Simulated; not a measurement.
Reactions of CH₆BNZn (`B[N](C)[ZnH]`).

Calculated with an electronic-structure code (gas phase, PBE0-D4/def2-TZVP geometries, no zero-point term in ΔE). CCSD(T)/CBS is the MP2 limit (def2-TZVPP, def2-QZVPP) plus CCSD(T) − MP2 in def2-TZVPP, frozen cores. This one scheme is used for every species. DFT in def2-TZVPP. For Ge outer-core shells are correlated without core-valence functions, which leaves a few kJ/mol of doubt a bond. Scalar relativity is left out up to krypton. One conformer a species, not always the lowest. Close contacts that the SMILES don't draw, and that count in the energies: S···B 2.08 Å in `B[SiH2]SC#N`.

```csv
reaction,B2PLYP (kcal/mol),CCSD(T)/CBS(def2) (kcal/mol)
`B[N](C)[ZnH]` + `CN(C)C` → `C[N](C)[ZnH]` + `BN(C)C`,3.0,3.6
`B[N](C)[ZnH]` + `[OH][GeH3]` → `[ZnH][O][GeH3]` + `BNC`,-11.9,-11.0
`B[N](C)[ZnH]` + `C[SiH2]SC#N` → `B[SiH2]SC#N` + `C[N](C)[ZnH]`,63.0,62.2
`B[N](C)[ZnH]` + `N=CO` → `BN=CO` + `C[NH][ZnH]`,12.4,14.3
`B[N](C)[ZnH]` + CH₃NH₂ → `BN` + `C[N](C)[ZnH]`,0.6,1.4
`B[N](C)[ZnH]` + `FC1N[SiH2]1` → `BN1[SiH2]C1F` + `C[NH][ZnH]`,6.8,7.5
`B[N](C)[ZnH]` + `BS` → `B[S][ZnH]` + `BNC`,-17.3,-18.0
`B[N](C)[ZnH]` + `CO[SiH3]` → `BO[SiH3]` + `C[N](C)[ZnH]`,-0.4,-0.2
`B[N](C)[ZnH]` + `C=CNC` → `BN(C)C=C` + `C[NH][ZnH]`,1.3,0.3
`B[N](C)[ZnH]` + `BC[SiH3]` → `B[CH]([SiH3])[ZnH]` + `BNC`,-2.4,-3.3
```

Largest T1 diagnostic: 0.017, for `B[S][ZnH]`.

Wall times of runs on species here (5 to 13 atoms): PBE0-D4/def2-TZVPP single point (24 runs), 0.4 to 6 s each; PBE0-D4/def2-TZVP vibrational analysis (20 runs), 8 s to 5 min each. They ran on 2 to 4 threads of various AMD EPYC, Arm Neoverse and Intel Xeon processors (where recorded). Some hosts were shared, and the program was a development build.
